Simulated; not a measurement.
C$_{3}$H$_{10}$AlN (`C[CH](C)[AlH][NH2]`) from Hartree–Fock to CCSD(T)

| atom | x (Å) | y (Å) | z (Å) |
| --- | --- | --- | --- |
| C1 | 1.1786 | 0.9656 | 0.0474 |
| C2 | 0.4287 | -0.2647 | 0.5530 |
| C3 | -0.3103 | 0.0364 | 1.8588 |
| Al4 | -0.7775 | -1.0479 | -0.7909 |
| N5 | -0.8441 | -0.3545 | -2.4187 |
| H6 | 0.4902 | 1.7796 | -0.2033 |
| H7 | 1.8685 | 1.3559 | 0.8060 |
| H8 | 1.7688 | 0.7520 | -0.8485 |
| H9 | 1.1722 | -1.0461 | 0.7729 |
| H10 | -1.0623 | 0.8214 | 1.7237 |
| H11 | -0.8267 | -0.8423 | 2.2566 |
| H12 | 0.3783 | 0.3901 | 2.6360 |
| H13 | -1.7279 | -2.2875 | -0.4951 |
| H14 | -1.4350 | -0.6905 | -3.1619 |
| H15 | -0.3016 | 0.4326 | -2.7361 |

Charge 0, multiplicity 1. All single points use the PBE0-D4/def2-TZVP geometry. It is one conformer, not always the lowest. Frozen core, restricted reference, the Gaussian-basis code of the program. CBS rows extrapolate triple and quadruple zeta; past MP2 they add the triple-zeta difference.

```
      basis     HF (Eh)  MP2 corr.  CCSD corr.       (T)  CCSD(T) total
   def2-SVP  -415.62081   -0.67593    -0.73988         ?              ?
 def2-TZVPP  -415.90234   -0.83214    -0.88559         ?              ?
 def2-QZVPP  -415.91826   -0.88660           –         –              –
  CBS(def2)  -415.92045   -0.92694    -0.98039     as TZ     -416.93449
cc-pV(D+d)Z  -415.83603   -0.67893    -0.74410  -0.02083     -416.60096
cc-pV(T+d)Z  -415.90111   -0.83412    -0.88716  -0.03386     -416.82213
cc-pV(Q+d)Z           ?   -0.88754           –         –              –
    CBS(cc)  -415.92034   -0.92557           ?     as TZ              ?
```

(1) Fill in the withheld values. (Best estimate.)

Results:

(1) The program gave: def2-SVP (T): -0.02074; def2-SVP CCSD(T) total: -416.38143; def2-TZVPP (T): -0.03365; def2-TZVPP CCSD(T) total: -416.82158; cc-pV(Q+d)Z HF (Eh): -415.91589; CBS(cc) CCSD corr.: -0.97861; CBS(cc) CCSD(T) total: -416.93281.

Wall times of runs on this molecule (15 atoms): PBE0-D4/def2-SVP single point, 2.9 s on 2 threads; PBE0-D4/def2-TZVPP single point, 7 s on one NVIDIA H100 GPU, with 2 threads; MP2/def2-QZVPP single point, 12 s on one NVIDIA H100 GPU, with 2 threads; MP2/cc-pV(Q+d)Z single point, 14 s on one NVIDIA H100 GPU, with 2 threads; CCSD(T)/def2-SVP single point, 20 s on 2 threads; PBE0-D4/def2-TZVP vibrational analysis, 3.3 min on one NVIDIA H100 GPU, with 2 threads. The processor was AMD EPYC 7R13. The hosts and some GPUs were shared with other jobs. The program was a development build.
